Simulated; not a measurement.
Zn III, configuration [Ar] 3d9.75 4s0.25 (fractional occupations, a model configuration).

Calculated with a radial shooting solver on a logarithmic mesh with Libxc functionals: Dirac Kohn-Sham, BLYP, spin-unpolarised, spherical densities, finite nucleus; open shells fill j = l - 1/2 first; Fermi nuclear charge, rms radius 3.9283 fm.

Energy parts (hartree):
part                       energy
total                 -1795.32615
kinetic                1828.77688
electron-nucleus      -4307.65147
Hartree                 754.95050
exchange-correlation    -71.40206

Orbitals (lengths in bohr, moments of r in powers of bohr):
orbital  occ.  eigenvalue (hartree)     <r^2>   <1/r>
1s1/2       2             -350.9132  0.003404   30.23
2s1/2       2             -43.39599   0.06032   6.620
2p1/2       2             -38.32668   0.04716   6.579
2p3/2       4             -37.44846   0.04868   6.422
3s1/2       2              -5.57818    0.5356   2.097
3p1/2       2              -3.97313    0.5872   1.965
3p3/2       4              -3.86001    0.6052   1.927
3d3/2       4              -1.20377    0.9829   1.551
3d5/2    5.75              -1.19016    0.9979   1.540
4s1/2    0.25              -0.87744     5.513  0.5914
4p1/2       0              -0.60756     8.048  0.4836
4p3/2       0              -0.60046     8.221  0.4778

The highest occupied level is 4s1/2 at -23.876 eV. The electron density at the nucleus is 2.508e+04 e/bohr^3. The density falls to 0.001 e/bohr^3 at r = 3.05 bohr. Summed over all electrons, <r^2> = 16.13 bohr^2, which gives a Langevin (diamagnetic) susceptibility term of -12.8 x 10^-6 cm^3/mol.

Run time: the calculation behind this took 0.1 s of wall time on one thread (processor not recorded).
